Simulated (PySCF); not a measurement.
Species: C4H12NOPSi.
Geometry (GFN2-xTB, Å), atoms numbered from 1 in this order:
```
atom  x, y, z in Å
C1    -2.0945   -1.3536    0.8521
C2    -1.3784   -0.2535    1.0195
P3    -0.0800    0.3360   -0.1014
C4    -0.3690   -0.4542   -1.7350
C5    -0.4074    2.1397   -0.3447
O6     0.7581    2.7155   -0.8455
N7     1.3870    0.2937    0.4540
Si8    2.3024   -1.0765    0.9475
H9    -2.7809   -1.7063    1.6059
H10   -2.0395   -1.9379   -0.0516
H11   -1.4221    0.3083    1.9467
H12   -1.4019   -0.3487   -2.0581
H13   -0.0951   -1.5062   -1.6766
H14    0.2954    0.0428   -2.4422
H15   -1.2177    2.3091   -1.0609
H16   -0.6948    2.5829    0.6242
H17    1.4958    2.2548   -0.4043
H18    2.5823   -1.9897   -0.1717
H19    1.6211   -1.8658    1.9841
H20    3.5340   -0.4797    1.4548
```

Computed at PBE0/pcSseg-1 (PySCF, non-relativistic), with Q(17O) = −0.0256 b, Q(14N) = 0.02044 b: O6, 17O (I = 5/2): χzz = 11.59 MHz, η = 0.926; N7, 14N (I = 1): χzz = 2.559 MHz, η = 0.677.

Where would the pure quadrupole (NQR) lines of 17O at O6 fall for the rigid, isolated species?

From the eigenvalues of H = χ/[4I(2I − 1)] × [3Iz² − I(I + 1) + η(Ix² − Iy²)], steps between neighbouring levels, labelled as for η = 0: ±1/2↔±3/2 2.918 MHz, ±3/2↔±5/2 3.102 MHz (alcohol oxygen).

Find the zero-field quadrupole resonance frequencies of 14N at N7.

From ν± = (3/4)|χ|(1 ± η/3) and ν0 = |χ|η/2: ν+ 2.353 MHz, ν− 1.486 MHz, ν0 0.867 MHz (nitrogen bonded to P and Si).

In a crystal, neighbours and librations shift these lines. GFN2-xTB bond lengths can be off by several hundredths of an ångström, more for odd bonds, and the gradients follow them. A larger basis could move these couplings by a tenth or more.

One conformer stands for the species.

Run time: the PBE0/pcSseg-1 NMR shielding run behind this (20 atoms in its input) took 40 s (wall time) on one thread of Arm Neoverse V1, with a peak memory of 1 GiB. The host was shared, so the time is rough.
